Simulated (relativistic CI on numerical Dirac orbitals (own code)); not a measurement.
# Forbidden lines of Ts LXIX

Method of calculation: Dirac-Coulomb-Breit CI, separate exchange-only KLI orbitals for each configuration, model QED, unscaled Slater integrals (own radial code, finite nucleus).

CI space (outside the closed core [Ar] 3d10): 4s²4p⁶4d¹⁰4f³, 4s²4p⁶4d⁹4f⁴, 4s²4p⁶4d¹⁰4f²5s, 4s²4p⁵4d¹⁰4f⁴, 4s²4p⁶4d¹⁰4f5s², 4s²4p⁶4d¹⁰4f²5p, 4s²4p⁶4d⁹4f³5s, 4s4p⁶4d¹⁰4f⁴, 4s²4p⁶4d¹⁰4f5s5p, 4s²4p⁶4d⁹4f²5s², 4s²4p⁶4d¹⁰4f²5d, 4s²4p⁶4d¹⁰4f²6s, 4s4p⁶4d¹⁰4f²5s². Levels of other configurations are missing.

| λ vac (Å) | Lower | Upper | Type | A (s⁻¹) | gf | Branching (%) |
| --- | --- | --- | --- | --- | --- | --- |
| 188.69 | 4s²4p⁶4d¹⁰4f³ ⁴I°11/2 [4] | 4s²4p⁶4d¹⁰4f³ ²H°11/2 [21] | M1 | 3.54e+05 | 2.27e-05 | 22.2 |
| 201.54 | 4s²4p⁶4d¹⁰4f³ ²D°3/2 [2] | 4s²4p⁶4d¹⁰4f³ ⁴D°5/2 [12] | M1 | 5.46e+05 | 1.99e-05 | 38.0 |
| 206.13 | 4s²4p⁶4d¹⁰4f³ ²G°9/2 [5] | 4s²4p⁶4d¹⁰4f³ ²H°11/2 [21] | M1 | 1.02e+06 | 7.81e-05 | 64.1 |
| 208.77 | 4s²4p⁶4d¹⁰4f³ ⁴I°9/2 [1] | 4s²4p⁶4d¹⁰4f³ ²G°9/2 [5] | M1 | 1.27e+06 | 8.31e-05 | 99.9 |
| 211.63 | 4s²4p⁶4d¹⁰4f³ ²G°9/2 [5] | 4s²4p⁶4d¹⁰4f³ ²H°9/2 [19] | M1 | 1.87e+06 | 1.26e-04 | 67.0 |
| 214.28 | 4s²4p⁶4d¹⁰4f³ ⁴I°11/2 [4] | 4s²4p⁶4d¹⁰4f³ ⁴I°13/2 [18] | M1 | 3.11e+06 | 3.00e-04 | 90.5 |
| 216.82 | 4s²4p⁶4d¹⁰4f³ ⁴F°3/2 [9] | 4s²4p⁶4d¹⁰4f³ ⁴S°3/2 [23] | M1 | 2.11e+06 | 5.96e-05 | 80.5 |
| 221.65 | 4s²4p⁶4d¹⁰4f³ ⁴F°5/2 [7] | 4s²4p⁶4d¹⁰4f³ ⁴F°7/2 [22] | M1 | 1.76e+06 | 1.04e-04 | 67.2 |
| 222.88 | 4s²4p⁶4d¹⁰4f³ ²K°13/2 [6] | 4s²4p⁶4d¹⁰4f³ ⁴I°15/2 [20] | M1 | 8.24e+05 | 9.81e-05 | 52.0 |
| 223.02 | 4s²4p⁶4d¹⁰4f³ ²G°7/2 [8] | 4s²4p⁶4d¹⁰4f³ ⁴F°7/2 [22] | M1 | 5.98e+05 | 3.57e-05 | 22.8 |
| 225.70 | 4s²4p⁶4d¹⁰4f³ ²I°11/2 [15] | 4s²4p⁶4d¹⁰4f³ ²I°11/2 [26] | M1 | 8.99e+05 | 8.24e-05 | 64.0 |
| 225.77 | 4s²4p⁶4d¹⁰4f³ ⁴G°7/2 [11] | 4s²4p⁶4d¹⁰4f³ ⁴G°9/2 [24] | M1 | 1.80e+06 | 1.38e-04 | 70.2 |
| 230.19 | 4s²4p⁶4d¹⁰4f³ ²F°5/2 [3] | 4s²4p⁶4d¹⁰4f³ ⁴D°5/2 [12] | M1 | 8.86e+05 | 4.22e-05 | 61.8 |
| 230.32 | 4s²4p⁶4d¹⁰4f³ ⁴I°9/2 [1] | 4s²4p⁶4d¹⁰4f³ ⁴I°11/2 [4] | M1 | 2.23e+06 | 2.13e-04 | 100.0 |
| 232.11 | 4s²4p⁶4d¹⁰4f³ ²G°7/2 [8] | 4s²4p⁶4d¹⁰4f³ ²H°9/2 [19] | M1 | 6.25e+05 | 5.05e-05 | 22.4 |
| 233.48 | 4s²4p⁶4d¹⁰4f³ ²D°3/2 [2] | 4s²4p⁶4d¹⁰4f³ ⁴F°3/2 [9] | M1 | 1.12e+06 | 3.65e-05 | 93.1 |
| 235.71 | 4s²4p⁶4d¹⁰4f³ ²D°3/2 [2] | 4s²4p⁶4d¹⁰4f³ ⁴F°5/2 [7] | M1 | 1.14e+06 | 5.69e-05 | 89.9 |
| 242.62 | 4s²4p⁶4d¹⁰4f³ ²F°5/2 [3] | 4s²4p⁶4d¹⁰4f³ ⁴G°7/2 [11] | M1 | 1.54e+06 | 1.09e-04 | 98.1 |
| 244.49 | 4s²4p⁶4d¹⁰4f³ ²L°15/2 [10] | 4s²4p⁶4d¹⁰4f³ ⁴I°15/2 [20] | M1 | 7.60e+05 | 1.09e-04 | 47.9 |
| 258.46 | 4s²4p⁶4d¹⁰4f³ ²K°13/2 [6] | 4s²4p⁶4d¹⁰4f³ ⁴I°13/2 [18] | M1 | 3.18e+05 | 4.46e-05 | 9.3 |

Terms are leading LS components. Brackets give the number of a level in order of energy, since labels repeat. The list gives strong lines, with weight on those to low levels, among the lowest 200 of 2977 levels, so that lines to higher ones, which can be the strongest, are missing. Levels whose partners in the same complex of configurations lie outside the list can be far off, and so can their lines. Rates are taken at the computed energies, electric ones in the length gauge.

At this charge energies of transitions that change n are usually good to better than 1 %, and those within a shell (Δn = 0) to a few per cent.

LS names give the leading component of a level, which can be under half, so a name can repeat, a term be missing and a line seem to break the LS rules.

Run time: the calculation behind this took 3.9 s on one thread (processor not recorded).
